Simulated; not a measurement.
A set of 12 reactions (substitution), with CCSD(T)/CBS values in kJ/mol:

```tsv
reaction	ΔE
`COC(=O)CC=O` + `CN[SiH3]` → `CN([SiH3])C=O` + `COC(C)=O`	-75.2
`[SiH3]COCS` + `OB(O)O` → `OB(O)OC[SiH3]` + `OCS`	43.3
`CC(C)CC(=O)c1ccccc1` + CH₃OH → `COC(=O)c1ccccc1` + `CC(C)C`	-54.4
`C[O][Al]([OH])[O]C` + `OCCCF` → `COCCCF` + `C[O][Al]([OH])[OH]`	-31.2
`C=C([SiH3])CC(N)=[Se]` + H₂Se → `C=C([SiH3])[SeH]` + `CC(N)=[Se]`	4.9
`CC(C)CC(=O)c1ccccc1` + `O[Si]Cl` → `CC(C)O[Si]Cl` + `CC(=O)c1ccccc1`	27.0
`FCCCOCF` + `OC(O)F` → `OC(F)OCF` + `OCCCF`	13.7
`CB[SiH](C)Cl` + `CC[Si]S` → `CC[Si]SC` + `B[SiH](C)Cl`	68.8
`CCCCC(=O)CC` + `CNC` → `CCC(=O)N(C)C` + `CCCC`	-59.8
`[NH2][Zn][CH2][TeH]` + `BN` → `BNC[TeH]` + `[NH2][ZnH]`	63.2
`[SiH3]C[CH]1[AlH][S]1` + H₂S → `[SiH3]CS` + `[CH2]1[AlH][S]1`	11.8
`CC(C)CC(=O)c1ccccc1` + CH₃NH₂ → `CNC(C)C` + `CC(=O)c1ccccc1`	18.7
```

Calculated with an electronic-structure code (gas phase, PBE0-D4/def2-TZVP geometries, no zero-point term in ΔE). CCSD(T)/CBS is the MP2 limit (def2-TZVPP, def2-QZVPP) plus CCSD(T) − MP2 in def2-TZVPP, frozen cores. This one scheme is used for every species. Functionals use def2-TZVPP. B3LYP here is the variant with VWN-RPA as its local correlation; programs differ in this. Elements past krypton have def2 core potentials. For Se, Te outer-core shells are correlated without core-valence functions, which leaves a few kJ/mol of doubt a bond. Scalar relativity is left out up to krypton. Each species was taken in one conformer, which may not be the lowest.

Give the mean, mean absolute and largest difference (level minus CCSD(T)/CBS, kJ/mol) for: PBE-D4, PBE0-D4, B3LYP-D4, r2SCAN, PBE0, B3LYP, MP2/def2-TZVPP, SCS-MP2/def2-TZVPP, CCSD/def2-TZVPP, CCSD(T)/def2-TZVPP, HF/def2-QZVPP, SCS-MP2/def2-QZVPP, HF/CBS(def2), MP2/CBS(def2). (An estimate is asked.)

The program gave:
| level | mean | mean absolute | largest |
| --- | --- | --- | --- |
| PBE-D4 | -4.8 | 6.0 | -13.2 |
| PBE0-D4 | -3.1 | 4.5 | -10.5 |
| B3LYP-D4 | -4.3 | 5.4 | -13.2 |
| r2SCAN | -6.3 | 7.5 | -19.1 |
| PBE0 | -5.0 | 6.6 | -15.5 |
| B3LYP | -7.0 | 8.5 | -20.3 |
| MP2/def2-TZVPP | 0.4 | 3.0 | 5.9 |
| SCS-MP2/def2-TZVPP | -0.8 | 1.2 | -2.9 |
| CCSD/def2-TZVPP | -0.4 | 1.9 | -5.2 |
| CCSD(T)/def2-TZVPP | -0.4 | 1.4 | -5.1 |
| HF/def2-QZVPP | -5.7 | 9.2 | -22.8 |
| SCS-MP2/def2-QZVPP | -0.5 | 0.8 | -2.8 |
| HF/CBS(def2) | -5.7 | 9.3 | -22.7 |
| MP2/CBS(def2) | 0.8 | 3.3 | 6.6 |

The largest T1 diagnostic in the set is 0.016, for `CC(N)=[Se]` (customary mark 0.02).

CCSD(T)/CBS is a level of theory with its own doubt, and the functionals carry their triple-zeta basis error, so these figures describe this set and don't rank the functionals.

Wall-clock times of runs on species here (3 to 26 atoms): PBE-D4/def2-TZVPP single point (44 runs), 0.2 to 11 s each on 2 to 8 threads, plus one NVIDIA H100 GPU for 8 of the runs; B3LYP-D4/def2-TZVPP single point (44 runs), 0.25 to 12 s each on 2 to 8 threads, plus one NVIDIA H100 GPU for 8 of the runs; PBE0-D4/def2-TZVP relaxation (44 runs), 0.6 to 93 s each on 2 to 8 threads, plus one NVIDIA H100 GPU for 8 of the runs; PBE0-D4/def2-TZVP vibrational analysis (33 runs), 2.9 s to 6.8 min each on 2 to 8 threads, plus one NVIDIA H100 GPU for one of the runs. They ran on various AMD EPYC, Arm Neoverse and Intel Xeon processors (where recorded). Some hosts and some GPUs were shared with other jobs. The program was a development build.
